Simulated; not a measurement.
Consider the hydrogenolysis of the Al–N bond: `C[NH][Al]([OH])[OH]` + H₂ → `[OH][AlH][OH]` + CH₃NH₂.

Program: an electronic-structure code. Geometries: PBE0-D4/def2-TZVP. ΔE: electronic, gas phase. CBS: MP2 limit from def2 TZ/QZ plus the TZ coupled-cluster correction, frozen cores. This one scheme is used for every species. Functionals use def2-TZVPP. B3LYP here is the variant with VWN-RPA as its local correlation; programs differ in this. Each species was taken in one conformer, which may not be the lowest.

| level | ΔE (kJ/mol) |
| --- | --- |
| r2SCAN-D4 | 67.1 |
| B3LYP-D4 | 63.5 |
| PBE0 | 52.9 |
| CCSD/def2-TZVPP | 60.2 |

(1) What does CCSD(T)/CBS give? (Best estimate.)

Largest T1 diagnostic among the species: 0.012.

## Answers

(1) The program gave: +64.9 kJ/mol. The listed levels differ from it by 2.2, -1.4, -12.0, -4.7 kJ/mol.

In def2-TZVPP, CCSD(T) changes the Hartree–Fock value by +17.6 kJ/mol (the triples alone add +3.2 kJ/mol) and MP2 changes it by +24.3 kJ/mol. The D4 term adds +9.8 kJ/mol with B3LYP and +5.5 kJ/mol with PBE0; it sums over pairs of atoms, weighted by their polarisabilities, and B3LYP, whose exchange is more repulsive, gets the larger term.

CCSD(T)/CBS has its own doubt, a few kJ/mol and more with outer-core shells, so smaller differences from it don't rank the levels.

Wall-clock times of runs on species here (2 to 11 atoms): PBE0-D4/def2-TZVPP single point (4 runs), 0.05 to 4 s each; PBE0-D4/def2-TZVP vibrational analysis (3 runs), 0.15 to 25 s each. They ran on 2 to 4 threads of Arm Neoverse V1 or Intel Xeon 6975P-C (where recorded). Some hosts were shared, and the program was a development build.
